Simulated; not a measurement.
The same path of CH₂BF₂N (7 atoms, charge 0, multiplicity 1) was run 3 times with different band settings. Lost on the way: C1–H7. Made: N2–H7.

Theory: RHF/6-31G*.

Relaxed end points:

```xyz
7
Properties=species:S:1:pos:R:3
C -0.750 0.250 0.952
N 0.346 0.231 0.368
B 0.811 -0.223 -0.885
F 1.293 -1.437 -1.031
F 0.867 0.580 -1.922
H -1.671 -0.138 0.528
H -0.835 0.669 1.945
```

```xyz
7
Properties=species:S:1:pos:R:3
C -1.130 -0.176 1.126
N -0.154 0.443 0.448
B 0.606 -0.040 -0.672
F 0.395 -1.226 -1.173
F 1.527 0.723 -1.201
H -1.252 -1.156 0.657
H 0.070 1.364 0.770
```

Common settings: movable images 7; spring 5.0 eV/Å²; start path through a guess of the saddle point; iteration limit 60; end points relaxed.

| run | climbing image | optimiser | force threshold |
| --- | --- | --- | --- |
| 1 | yes | quadratic models (default) | 0.05 eV/Å |
| 2 | from the first iteration | lbfgs | 0.05 eV/Å |
| 3 | yes | quadratic models (default) | 0.2 eV/Å |

What does each run give, and how far can it be trusted?

Run 1: converged after 13 iterations, highest image 4.416 eV above the first end. Neighbouring images differ by up to 2.5 eV, so the band resolves the path poorly. A vibrational analysis at the climbing image gives 2 clearly imaginary modes (2648i, 69i cm⁻¹): a point of higher order, so a lower path passes nearby.
Run 2: converged after 51 iterations, highest image 4.416 eV above the first end. Neighbouring images differ by up to 3.1 eV, so the band resolves the path poorly. Another band between the same ends (7 images) ends at a top of the same energy, where a vibrational analysis finds 2 clearly imaginary modes.
Run 3: converged after 12 iterations, highest image 4.417 eV above the first end. The threshold of 0.2 eV/Å is loose, so the images may lie well off the minimum-energy path. Neighbouring images differ by up to 2.5 eV, so the band resolves the path poorly. Another band between the same ends (7 images) ends at a top of the same energy, where a vibrational analysis finds 2 clearly imaginary modes.
The orbitals stay closed-shell, which can raise the energy where a bond breaks towards radicals; this wasn't checked here.

Run times: 6 timed runs behind this took 6 s to 2.8 min of wall time each (median 30 s), on one thread of AMD EPYC 9R45 (Zen 5). Launch command: `dft run input.yaml --threads 1 --pin off --max-ram 2048MiB --backend cpu --events-out ev --progress --plain --runs-dir out`. The hosts were shared with other jobs. The program was a development build.
